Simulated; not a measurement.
System: CF2, net charge 0, triplet state. 
Coordinates optimised at B3LYP-D3(BJ)/def2-TZVP:
```
C
F 1 1.3178
F 1 1.3178 2 119.61
```
Charge 0, spin multiplicity 3.

PBE beside other levels, property by property. Frozen core in correlated methods unless marked; unrestricted references for open shells; no spin-orbit coupling. Non-relativistic. Basis-set limits of correlation are two-point, X^-3; Hartree-Fock from the larger set. [CCSD(T)-MP2]/basis is that difference in the basis named. Rows marked 298 K are enthalpies with B3LYP-D3(BJ) harmonic zero-point and thermal terms; enthalpies of formation rest on the atoms' measured values; the rest are electronic energies, atomisation to ground-state atoms. Anions need diffuse functions: plain cc-pVXZ and def2 sets have none, def2-TZVPD few, on some elements no p functions. The coupled-cluster column is a level with limits of its own: (a) RI-MP2/CBS(aug-cc-pVTZ,aug-cc-pVQZ)+[CCSD(T)-MP2]/aug-cc-pVTZ; (b) CCSD(T)/CBS(cc-pVTZ,cc-pVQZ).

```
property                                        B3LYP-D3(BJ)/def2-TZVPD (unnamed code + dftd3)  wB97X-V/def2-TZVPD  CCSD(T)/aug-cc-pVTZ  coupled cluster
----------------------------------------------  ----------------------------------------  ---------------------------  ----------------------------  ---------------
atomisation energy (kcal/mol)                                                      203.5                        203.4                         195.2        200.6 (b)
vertical ionisation energy to the doublet (eV)                                      9.61                         9.46                          9.47         9.54 (a)
vertical electron affinity to the doublet (eV)                                      1.78                         1.72                          1.68         1.80 (a)
```

Question: What does PBE/def2-TZVPD give for each property, and on which side of the measured value (or else of coupled cluster) does it fall?

Answer: 
- atomisation energy: PBE lies 24.3 kcal/mol above coupled cluster (224.9 kcal/mol).
- vertical ionisation energy to the doublet: PBE lies 0.28 eV below coupled cluster (9.26 eV).
- vertical electron affinity to the doublet: PBE lies 0.18 eV below coupled cluster (1.62 eV).
